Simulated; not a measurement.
Q: Numerical settings for the einsteinium ion Es2+, [Rn] 5f11. Calculated with a radial shooting solver on a logarithmic mesh with Libxc functionals: Dirac Kohn-Sham, PBE, spin-unpolarised, spherical densities, point nucleus; open shells fill j = l - 1/2 first. The defaults (mesh step 0.008 in ln r, mesh end at 40 bohr or more with all orbitals vanishing there, Anderson mixing 0.5 over 9 steps, residual threshold near 1e-9 with the energy settled to 1e-9 hartree or 1e-11 of itself, here a cap of 62 iterations) give E = -34006.432 hartree and 5f7/2 at -17.893 eV in 15 iterations. Run on one thread of a shared host, so times are rough (Arm Neoverse V2): 0.21 s of CPU time, 0.21 s wall, 15 iterations on 2587 mesh points. One setting is changed at a time: mesh step in ln r 0.12; mesh step in ln r 0.003; mesh step in ln r 0.02; mesh end (bohr) 2; mesh end (bohr) 1; residual threshold 1e-13; residual threshold 0.01; mixing 0.2; linear mixing, mixing 0.2; linear mixing, mixing 0.05; mixing history 2; iteration cap 5. Which runs fail to converge, and which converge to a wrong energy?

A: Not converged within the cap: mesh step in ln r 0.12; linear mixing, mixing 0.2; linear mixing, mixing 0.05; iteration cap 5. Settled on a wrong energy, with an occupied level pushed above zero by the early mesh end: mesh end (bohr) 2 (+11.2 hartree); mesh end (bohr) 1 (+359 hartree). Apart from these: no run marked as converged misses the energy by more than 1 mhartree.
